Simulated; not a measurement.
Input:

```yaml
crystal:
  periodic: [false, false, false]
  atoms:
    - { symbol: B, position_ang: [0.211848, -0.914221, 0.211155] }
    - { symbol: "N", position_ang: [1.659977, -1.154117, 0.445964] }
    - { symbol: "N", position_ang: [-0.088427, 0.425196, -0.087642] }
    - { symbol: C, position_ang: [-1.326917, 1.12795, -0.321503] }
    - { symbol: H, position_ang: [0.779881, 0.958629, -0.076323] }
    - { symbol: H, position_ang: [-0.603608, -1.794729, 0.316053] }
    - { symbol: H, position_ang: [2.371388, -0.479822, 0.168795] }
    - { symbol: H, position_ang: [2.030623, -2.098918, 0.497419] }
    - { symbol: H, position_ang: [-2.159529, 0.409209, -0.25008] }
    - { symbol: H, position_ang: [-1.367818, 1.592196, -1.327649] }
    - { symbol: H, position_ang: [-1.507318, 1.928626, 0.424011] }
basis:
  gaussian: { orbitals: "6-31G*" }
hamiltonian:
  xc: pbe
relax:
  f_tol: 0.03
  max_steps: 50
```

Launched with:

```bash
$ dft run input.yaml --threads 2 --pin off --max-ram 3072MiB --backend cpu --events-out ev --progress --plain --runs-dir out
```

Hardware: 2 threads of Intel(R) Xeon(R) Platinum 8488C (Sapphire Rapids) (shared host).

Q: Roughly how long does this run take, and how much memory?

A: 7.7 s, with a peak of 0.15 GiB, for 8 ionic steps.
